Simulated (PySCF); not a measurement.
What settings do to a single point of [Ce(SH)2]+

The sound run of [Ce(SH)2]+ (singlet in the valence; each metal's 4f electrons, 1 of them, lie in its core potential, out of spins and levels) uses PySCF 2.14.0, RKS PBE, Ce lcecp-1-SVP with ECP47, S def2-SVP, H def2-SVP; non-relativistic Hamiltonian with scalar-relativistic core potentials where named; density fitting; no spin-orbit coupling, grid (50, 194), threshold 1e-8 Eh and 55 cycles, at the relaxed geometry:

```xyz
5

Ce   -0.3691   -1.5028    0.4100
S    -0.0170    0.4859    2.0527
H     0.2572    1.4242    1.0960
S    -0.0170   -0.6240   -2.0150
H     0.2572    0.6702   -1.6674
```

There Ce1 has a Mulliken charge of 1.07 e and the dipole about the centre of mass is 3.83 D. Each run below changes one thing and starts from free metal ions and neutral atoms unless it says otherwise; with 55 cycles, smearing, a level shift and second-order steps follow where DIIS fails, and their cycles count. Energy shifts count from the sound run. On f atoms grids over 110 angular points are at least (60, 302).

| change | outcome | cycles | energy shift (eV) | largest force component (eV/Å) | charge on Ce1 (e) | dipole about the centre of mass (D) |
| --- | --- | --- | --- | --- | --- | --- |
| threshold 1e-05 | converged | 7 | 0.0001 | 0.01 | 1.07 | 3.85 |
| start from a density of up to 30 smeared cycles (not counted) | converged | 8 | 0.0000 | 0.01 | 1.07 | 3.83 |
| all coordinates × 0.94 | converged | 9 | 0.52 | 3.11 | 0.96 | 3.19 |
| cycle limit 5 | not converged | 5 | – | – | – | – |
| spin (2S) set to 12, limit 61 cycles | converged | 10 | 38.65 | 10.15 | -1.06 | 5.73 |

(1) How does the run with this change end: grid (99, 590)?

Unsound on purpose, so not properties of the compound: spin (2S) set to 12, limit 61 cycles.

Forces carry noise of the integration grid, about 0.01 to 0.03 eV/Å.

An lcecp potential fixes the number of 4f electrons, so in runs with it no electron can move into or out of that shell.

## Answers

(1) outcome converged, cycles 9, energy shift (eV) -0.0004, largest force component (eV/Å) 0.01, charge on Ce1 (e) 1.07, dipole about the centre of mass (D) 3.83.

Time and hardware: 8 timed runs behind this (inputs of 5 atoms; 1 unconverged or failed) lasted 0.8 to 88 s of wall time each (median 3.2 s), on 2 threads of Arm Neoverse V2. The hosts were shared with other jobs.
